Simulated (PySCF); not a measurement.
**Mo(C2H2)(CO)5: computed shieldings and shifts**

Mo(C2H2)(CO)5, C7H2MoO5.

Geometry (Å), atoms numbered from 1 in this order:
```xyz
15

Mo   -0.001   -0.006   -0.278
C     0.027    0.618    1.980
C    -0.048   -0.625    1.981
H     0.086    1.615    2.392
H    -0.115   -1.621    2.396
C    -0.007   -0.006   -2.280
O    -0.012   -0.007   -3.427
C     2.047   -0.117   -0.230
O     3.187   -0.175   -0.214
C    -2.049    0.107   -0.234
O    -3.189    0.168   -0.225
C     0.118    2.034   -0.409
O     0.183    3.170   -0.504
C    -0.104   -2.047   -0.407
O    -0.155   -3.185   -0.497
```

GIAO calculations in PySCF 2.14.0 with density-fitted response routines on the PBE0-D3(BJ)/def2-SVP structure: isolated species, scalar relativity only through the core potential, equivalent atoms averaged; basis pcSseg-1 (def2-TZVP on Mo).

(1) Give the isotropic shieldings (ppm) with PBE0, wB97X-D.

(2) And the chemical shifts, against references computed in the same way?

(3) Which part of the shielding of O7 depends on the functional?

Answers

(1) 
```csv
atoms,environment,PBE0,wB97X-D
O7,oxygen bonded to C,-107.6,-113.4
O9/O11/O13/O15,oxygen bonded to C,-92.1,-94.3
C6,"carbon bonded to Mo, O",-40.6,-43.8
C8/C10/C12/C14,"carbon bonded to Mo, O",-35.8,-37.9
C2/C3,"carbon bonded to C, Mo, H",106.0,107.8
H4/H5,"hydrogen on a carbon bonded to C, Mo",25.77,25.97
HOMO–LUMO gap (eV),–,4.67,7.96
```

(2) 
| atoms | nucleus, reference | PBE0 | wB97X-D |
| --- | --- | --- | --- |
| O7 | ¹⁷O, H2O | 442.1 | 446.5 |
| O9/O11/O13/O15 | ¹⁷O, H2O | 426.7 | 427.5 |
| C6 | ¹³C, TMS | 225.0 | 228.4 |
| C8/C10/C12/C14 | ¹³C, TMS | 220.2 | 222.4 |
| C2/C3 | ¹³C, TMS | 78.4 | 76.8 |
| H4/H5 | ¹H, TMS | 5.50 | 5.41 |

(3) Diamagnetic: PBE0 401, wB97X-D 402 ppm; paramagnetic: PBE0 -509, wB97X-D -515 ppm. The diamagnetic part, set mainly by inner electrons, hardly moves; the paramagnetic part goes with low-lying magnetically allowed excitations and carries the spread.

Mo is described by an effective core potential, so it has no shielding of its own here; spin–orbit effects on the atoms bonded to it, which can be large, are absent, and the values of these neighbours are rough. The averaged O atoms aren't alike in the static structure (σ from -102 to -82 ppm); the average presumes fast exchange among these sites. Unscaled 17O shifts of doubly bonded oxygen tend to come out too high, by tens of ppm or more. Experimental scales use liquid or dissolved standards, which lie at an offset from isolated H2O (liquid H2O: subtract about 36 ppm).

Wall times with 15 atoms in the input: PBE0/pcSseg-1 Mo:def2-TZVP NMR shielding, 3 min; wB97X-D/pcSseg-1 Mo:def2-TZVP NMR shielding, 3.2 min. They ran on one thread of AMD EPYC. Each time covers all that its run computed. The hosts were shared with other jobs, which can slow a run.
